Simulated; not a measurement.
Consider the ligand exchange at a B–C bond: `CB[Se]C` + HCl → `C[Se]BCl` + CH₄.

Program: an electronic-structure code. Geometries: PBE0-D4/def2-TZVP. ΔE: electronic, gas phase. CBS: MP2 limit from def2 TZ/QZ plus the TZ coupled-cluster correction, frozen cores. This one scheme is used for every species. DFT in def2-TZVPP. HSE06 is defined as in plane-wave codes. For Se outer-core shells are correlated without core-valence functions, which leaves a few kJ/mol of doubt a bond. Scalar relativity is left out up to krypton. Each species was taken in one conformer, which may not be the lowest.

```json
{"level": "r2SCAN0", "ΔE (kJ/mol)": "-85.1"}
{"level": "HSE06", "ΔE (kJ/mol)": "-83.6"}
```

Q: What does CCSD(T)/CBS give? (Best estimate.)

A: Computed: -81.9 kJ/mol. The listed levels differ from it by -3.2, -1.7 kJ/mol.

Q: What do rigid-rotor, harmonic-oscillator terms from PBE0-D4/def2-TZVP frequencies (298.15 K, 1 bar) make of the CCSD(T)/CBS value? (Estimate.)

A: The calculation gave: ΔZPE = +7.0 kJ/mol, ΔH = -75.4 kJ/mol, ΔS = -5 J/(mol·K), ΔG = -73.8 kJ/mol.

Largest T1 diagnostic among the species: 0.012.

From BLYP to BHLYP (50 % exact exchange), in def2-TZVPP and without D4, ΔE moves by +3.5 kJ/mol. Leaving LDA and LC-ωPBE aside and taking each functional with its dispersion term where it has one, the values, not all of them listed here, spread over 4.4 kJ/mol, from BLYP-D4 to CAM-B3LYP-D4. LDA lies +5.2 kJ/mol from PBE without D4.

CCSD(T)/CBS has its own doubt, a few kJ/mol and more with outer-core shells, so smaller differences from it don't rank the levels.

Wall times of runs on species here (2 to 11 atoms): BLYP-D4/def2-TZVPP single point (4 runs), 0.2 to 1.6 s each; CAM-B3LYP-D4/def2-TZVPP single point (4 runs), 0.25 to 2.8 s each; PBE0-D4/def2-TZVP relaxation (4 runs), 0.65 to 76 s each; PBE0-D4/def2-TZVP vibrational analysis (4 runs), 1.5 s to 2 min each. They ran on 2 to 4 threads of Arm Neoverse V1 or Intel Xeon Platinum 8375C (where recorded). Some hosts were shared with other jobs. The program was a development build.
